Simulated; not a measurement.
All-electron atom: Hs10+ in [Hg] 5f14 6p(1/2: 1, 3/2: 3) (not the ground configuration).

All-electron calculation, Dirac Kohn-Sham, PBE, spin-unpolarised, spherical densities, finite nucleus; Fermi nuclear charge, rms radius 5.97 fm (estimated from 0.836 A^(1/3) + 0.57 fm). Program: a radial shooting solver on a logarithmic mesh with Libxc functionals.

Energy parts (hartree):
total: -42834.5194
kinetic: 58813.3983
electron-nucleus: -115929.9088
Hartree: 14929.4051
exchange-correlation: -647.4140

Orbitals (lengths in bohr, moments of r in powers of bohr; r(90%) holds 90 % of the orbital's charge):
orbital  occ.  eigenvalue (hartree)  <1/r>      <r>  r(90%)       <r^4>
1s1/2       2             -6380.629  169.8  0.01052  0.0199   7.873e-08
2s1/2       2             -1277.906  44.91  0.04319  0.0695   9.692e-06
2p1/2       2             -1243.050  45.29  0.03386  0.0589   5.156e-06
2p3/2       4             -918.4661  27.52  0.04654  0.0759  0.00001385
3s1/2       2             -342.6115  15.89   0.1139   0.169   0.0003470
3p1/2       2             -325.7583  15.89   0.1056   0.161   0.0002824
3p3/2       4             -247.9435  11.16   0.1282   0.192   0.0005760
3d3/2       4             -221.4970  11.06   0.1095   0.171   0.0003494
3d5/2       6             -207.5921  10.30   0.1158   0.179   0.0004207
4s1/2       2             -99.50953  6.784   0.2446   0.351    0.006576
4p1/2       2             -91.37213  6.699   0.2404   0.349    0.006390
4p3/2       4             -69.53450  5.087   0.2822   0.407     0.01184
4d3/2       4             -56.81779  4.918   0.2741   0.405     0.01139
4d5/2       6             -53.15502  4.649   0.2854   0.420     0.01327
4f5/2       6             -36.42536  4.428   0.2654   0.405     0.01126
4f7/2       8             -35.36483  4.328   0.2707   0.412     0.01210
5s1/2       2             -28.71543  3.120   0.4880   0.687     0.09882
5p1/2       2             -25.16338  3.015   0.4978   0.706      0.1096
5p3/2       4             -19.10467  2.390   0.5816   0.824      0.2034
5d3/2       4             -13.91550  2.183   0.6206   0.896      0.2796
5d5/2       6             -13.03728  2.073   0.6465   0.933      0.3289
6s1/2       2              -9.06901  1.391   0.9984    1.40       1.686
6p1/2       1              -7.81371  1.294    1.061    1.49       2.186
5f5/2       6              -7.01030  1.688   0.7682    1.16      0.7677
5f7/2       8              -6.83678  1.648   0.7847    1.18      0.8346
6p3/2       3              -6.49108  1.060    1.239    1.74       3.997

The highest occupied level is 6p3/2 at -176.63 eV. The electron density at the nucleus is 2.46e+07 e/bohr^3.

The run behind this needed 0.21 s of wall time on one thread (processor not recorded).
